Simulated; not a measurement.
Stepwise reaction of trisilane with methanol, as a gas-phase model of exchange steps in deposition or etching. ΔE in kJ/mol; ΔG adds harmonic PBE0-D4 terms to CCSD(T)/CBS, at 1 bar.

Calculated with an electronic-structure code (gas phase, PBE0-D4/def2-TZVP geometries, no zero-point term in ΔE). CCSD(T)/CBS is the MP2 limit (def2-TZVPP, def2-QZVPP) plus CCSD(T) − MP2 in def2-TZVPP, frozen cores. This one scheme is used for every species. Functionals use def2-TZVPP. B3LYP here is the variant with VWN-RPA as its local correlation; programs differ in this. Each species was taken in one conformer, which may not be the lowest.

```tsv
step	reaction	PBE-D4	B3LYP-D4	ωB97M-V	CCSD(T)/CBS	ΔG(600 K)
1	`[SiH3][SiH2][SiH3]` + CH₃OH → `CO[SiH2][SiH3]` + SiH₄	-52.4	-76.6	-78.3	-73.5	-67.9
2	`CO[SiH2][SiH3]` + CH₃OH → `CO[SiH2]OC` + SiH₄	-97.7	-119.9	-124.4	-119.7	-106.0
```

Task: By hand: ΔE of the 2 steps together at CCSD(T)/CBS.

Result: (-73.5) + (-119.7) = -193.2 kJ/mol, or -96.6 kJ/mol a step.

In ΔE each step is lower than the one before. All are downhill at CCSD(T)/CBS. ΔG lies between -106.0 and -67.9 kJ/mol a step. PBE-D4 differs from CCSD(T)/CBS by 21.1 to 22.0 kJ/mol a step. Isolated molecules leave out the surface, adducts and barriers. Largest T1 diagnostic: 0.013.

Wall-clock times of runs on species here (5 to 13 atoms): PBE0-D4/def2-TZVPP single point (5 runs), 0.45 to 3.6 s each; PBE0-D4/def2-TZVP vibrational analysis (5 runs), 9 s to 3.4 min each. They ran on 2 to 4 threads of Intel Xeon 6975P-C or Intel Xeon Platinum 8259CL (where recorded). Some hosts were shared, and the program was a development build.
